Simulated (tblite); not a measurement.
H3Ge, charge +1, singlet, at a GFN2-xTB geometry (a state made from the parent by changing its charge); GFN1-xTB run with tblite.

The tblite input:
```
$ tblite run mol.xyz --method gfn1 --charge 1 --spin 0 --guess eeq --json tblite.json --no-restart

# file mol.xyz
4

Ge     0.00000000    -0.00000000     0.00000000
H     -0.88971183    -1.24841201     0.02427913
H     -0.63613082     1.39498595     0.00780546
H      1.52584266    -0.14657395    -0.03208459
```

Output, abridged:

```
xTB calculator
 | screened Coulomb repulsion
 | Coulomb electrostatics
 |  * isotropic Klopman-Ohno-Mataga-Nishimoto electrostatics
 |  * onsite third-order electrostatics
 | DFT-D3(BJ) dispersion correction

halogen bonding energy    0.0000000000000E+00 Eh
repulsion energy          1.6957389851160E-02 Eh
dispersion energy        -4.8894960157331E-04 Eh
number of electrons       6.0000000000000E+00 e
integral cutoff           4.0000000000000E+01 bohr

------------------------------------------------------------
  cycle        total energy    energy error   density error
------------------------------------------------------------
      1     -2.721090336370  -2.7375588E+00   2.0666979E-01
      2     -2.735368496950  -1.4278161E-02   7.1388974E-02
      3     -2.736319850147  -9.5135320E-04   2.5922593E-02
      4     -2.736728076089  -4.0822594E-04   7.2742364E-03
      5     -2.736727223124   8.5296492E-07   3.4980565E-03
      6     -2.736734200720  -6.9775967E-06   1.4104008E-04
      7     -2.736734215931  -1.5210627E-08   1.0386488E-06
------------------------------------------------------------

electronic energy        -2.7532026561806E+00 Eh
total energy             -2.7367342159310E+00 Eh

Post processing:
 | Mayer-Wiberg bond orders

[Info] JSON dump of results written to 'tblite.json'
```
